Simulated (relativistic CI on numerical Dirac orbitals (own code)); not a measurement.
## Energy levels of Md XCIII

Computed by Dirac-Coulomb-Breit CI, KLI orbitals optimised for each configuration, model QED, unscaled Slater integrals (own radial code, finite nucleus).

Configuration list (outside the closed core 1s2): 2s²2p⁵, 2s2p⁶, 2s²2p⁴3s, 2s²2p⁴3p, 2s²2p⁴3d, 2p⁶3s, 2p⁶3p, 2p⁶3d, 2s2p⁵3s, 2s2p⁵3p, 2s²2p⁴4s, 2s2p⁵3d, 2s²2p⁴4p, 2s²2p⁴4d, 2s²2p⁴4f, 2s²2p³3s², 2s²2p³3s3p, 2s²2p⁴5s, 2s²2p³3s3d, 2s²2p⁴5p, 2s²2p³3p², 2s²2p⁴5d, 2s²2p⁴5f, 2s²2p⁴5g, 2s²2p³3p3d, 2s2p⁵4s, 2s2p⁴3s², 2s²2p³3d², 2s2p⁵4p, 2s2p⁵4d, 2s2p⁵4f, 2s2p⁴3s3p, 2s2p⁴3s3d, 2s2p⁴3p², 2s2p⁴3p3d, 2s2p⁵5s. Levels of other configurations are missing.

```
No.  Configuration  Term     J  E (10³ cm⁻¹)   %  Next component (%)  Landé g  Lifetime (s)
 41       2s²2p⁴4s    ⁴P   5/2        184534  67               33 ²D    1.409      2.41e-15
 42        2s2p⁵3p    ²P   1/2        184640  43               30 ²S    1.293      3.43e-16
 43        2s2p⁵3p    ²D   3/2        184713  40      18 2s²2p⁴4s ²P    1.010      1.28e-15
 44       2s²2p⁴4p   ²D°   5/2        185282  37              26 ⁴D°    1.143      2.21e-15
 45       2s²2p⁴4p   ⁴P°   3/2        185291  30              26 ²P°    1.392      2.33e-15
 46       2s²2p⁴4s    ²S   1/2        185376  65               22 ⁴P    1.970      2.21e-15
 47       2s²2p⁴4p   ²P°   1/2        186102  74              19 ⁴D°    0.643      2.25e-15
 48       2s²2p⁴4p   ⁴D°   7/2        191238  67              33 ²F°    1.288      6.36e-15
 49       2s²2p⁴4p   ²D°   5/2        191243  52              39 ⁴P°    1.285      6.50e-15
 50       2s²2p⁴4p   ²P°   1/2        191251  51              37 ²S°    1.215      6.70e-15
 51       2s²2p⁴4p   ²P°   3/2        191479  52              25 ²D°    1.276      6.26e-15
 52       2s²2p⁴4d    ²F   7/2        191893  39               29 ²G    1.061      2.21e-15
 53       2s²2p⁴4d    ⁴D   5/2        191905  30               29 ²F    1.098      1.55e-15
 54       2s²2p⁴4d    ⁴D   3/2        191910  29               28 ²D    1.166      2.10e-15
 55       2s²2p⁴4d    ⁴P   1/2        191924  54               23 ²P    1.714      1.05e-15
 56       2s²2p⁴4p   ²P°   3/2        192106  69              10 ⁴D°    1.318      6.43e-15
 57       2s²2p⁴3p   ⁴D°   5/2        192452  54              33 ⁴P°    1.381      2.05e-14
 58       2s²2p⁴3p   ²P°   1/2        192495  38              28 ⁴P°    1.519      2.02e-14
 59       2s²2p⁴3p   ²D°   3/2        192511  54              21 ⁴P°    1.106      1.87e-14
 60       2s²2p⁴3p   ²F°   7/2        192546  67              33 ⁴D°    1.180      1.90e-14
 61       2s²2p⁴3p   ²P°   3/2        192674  33              31 ⁴S°    1.361      1.87e-14
 62       2s²2p⁴3p   ²D°   5/2        192718  69              14 ²F°    1.145      1.71e-14
 63       2s²2p⁴4d    ²D   3/2        192720  72               16 ⁴F    0.788      1.92e-15
 64       2s²2p⁴4d    ⁴F   9/2        193183  67               33 ²G    1.221      1.92e-15
 65       2s²2p⁴4d    ²F   7/2        193185  50               40 ⁴D    1.218      1.92e-15
 66       2s²2p⁴4d    ²P   1/2        193244  65               21 ²S    1.113      8.69e-16
 67       2s²2p⁴4d    ²D   5/2        193335  54               18 ⁴P    1.200      4.79e-16
 68       2s²2p⁴4d    ²P   3/2        193339  47               31 ²D    1.194      4.51e-16
 69       2s²2p⁴3p   ²P°   1/2        193435  85               8 ⁴D°    0.552      1.27e-14
 70       2s²2p⁴4f   ²G°   9/2        193519  40              31 ²H°    1.031      9.01e-16
 71       2s²2p⁴4f   ²G°   7/2        193528  35              25 ⁴F°    1.019      9.06e-16
 72       2s²2p⁴4f   ²F°   5/2        193535  36              33 ⁴F°    0.988      9.21e-16
 73       2s²2p⁴4f   ⁴D°   3/2        193542  43              33 ²D°    0.896      9.21e-16
 74       2s²2p⁴4f   ⁴D°   1/2        193548  65              32 ²P°    0.282      9.28e-16
 75       2s²2p⁴4d    ²D   5/2        194042  65                8 ²F    1.179      1.65e-15
 76       2s²2p⁴4f   ⁴G°  11/2        194110  67              33 ²H°    1.179      9.53e-16
 77       2s²2p⁴4f   ²G°   9/2        194114  49              40 ⁴F°    1.170      9.62e-16
 78       2s²2p⁴4f   ²F°   7/2        194138  54              18 ⁴F°    1.153      9.35e-16
 79       2s²2p⁴4f   ²D°   3/2        194140  55              28 ²P°    1.021      9.48e-16
 80       2s²2p⁴4f   ²D°   5/2        194147  45              31 ²F°    1.119      9.34e-16
 81       2s²2p⁴3d    ⁴D   1/2        194155  80               16 ²P    0.148      3.36e-15
 82       2s²2p⁴3d    ⁴F   3/2        194267  38               29 ⁴D    0.851      1.71e-15
 83       2s²2p⁴3d    ²G   7/2        194288  60               24 ²F    0.951      3.24e-14
 84       2s²2p⁴3d    ⁴F   5/2        194307  55               24 ²F    0.982      4.68e-16
 85       2s²2p⁴4f   ²F°   5/2        194350  69              16 ⁴G°    0.843      9.06e-16
 86       2s²2p⁴3d    ²P   1/2        194515  36               35 ⁴P    1.632      1.25e-16
 87       2s²2p⁴3d    ²F   5/2        194546  45               31 ²D    1.037      1.44e-16
 88       2s²2p⁴3d    ²D   3/2        194608  35               31 ²P    1.153      1.20e-16
 89       2s²2p⁴4f   ²F°   7/2        194944  68               9 ⁴D°    1.129      9.48e-16
 90       2s²2p⁴3d    ⁴D   7/2        197185  46               38 ⁴F    1.278      1.08e-13
 91       2s²2p⁴3d    ²G   9/2        197320  67               33 ⁴F    1.135      4.84e-13
 92       2s²2p⁴3d    ²P   3/2        197345  48               21 ⁴P    1.293      7.30e-15
 93       2s²2p⁴3d    ²F   5/2        197358  46               21 ⁴P    1.106      2.10e-13
 94       2s²2p⁴3d    ²D   5/2        197462  54               29 ⁴P    1.241      8.28e-14
 95       2s²2p⁴3d    ²F   7/2        197524  72               15 ⁴F    1.112      2.28e-13
 96       2s²2p⁴3d    ²D   3/2        197795  61               22 ²P    0.912      9.63e-17
 97       2s²2p⁴3d    ²P   1/2        197840  58               37 ²S    1.234      9.35e-17
 98        2s2p⁵3p    ⁴D   7/2        198037  97       1 2s²2p⁴3d ⁴D    1.369      3.30e-15
 99        2s2p⁵3p    ²P   3/2        198143  55               30 ⁴S    1.413      8.26e-16
100        2s2p⁵3p    ⁴P   5/2        198225  56               39 ²D    1.373      1.16e-15
101        2s2p⁵3p    ²P   1/2        198507  45               43 ²S    1.229      6.26e-16
102        2s2p⁵3p    ²D   5/2        199206  70               20 ⁴D    1.231      7.30e-16
103        2s2p⁵3p    ²P   3/2        199302  54               28 ²D    1.228      9.02e-16
104        2s2p⁵3p    ²S   1/2        199675  57               22 ²P    1.739      1.42e-15
105        2s2p⁵3d   ⁴P°   1/2        199743  85              12 ⁴D°    2.162      1.88e-15
106        2s2p⁵3d   ²F°   7/2        199798  51              42 ⁴F°    1.146      2.63e-15
107        2s2p⁵3d   ⁴P°   3/2        199839  46              40 ⁴D°    1.328      1.13e-15
108        2s2p⁵3d   ⁴D°   5/2        199900  42              23 ⁴F°    1.179      2.84e-15
109        2s2p⁵3d   ²F°   5/2        200915  66              15 ⁴F°    0.916      1.36e-15
110        2s2p⁵3d   ²P°   1/2        200924  72              26 ⁴D°    0.513      7.50e-16
```

Energies count from the lowest computed level; ° marks odd parity; lifetimes are radiative, by E1, M1, E2, M2 decay to levels of this space only.

The mean weight of the leading LS term, summed over parents, in these 70 levels is 55 %, and that of the leading jj configuration (from the same eigenvectors) 99 %, so jj coupling describes them better and the LS labels are nominal.

At this charge energies of transitions that change n are usually good to better than 1 %, and those within a shell (Δn = 0) to a few per cent.

LS names give the leading component of a level, which can be under half, so a name can repeat, a term be missing and a line seem to break the LS rules.

The run behind this took 2.1 s on one thread (processor not recorded).
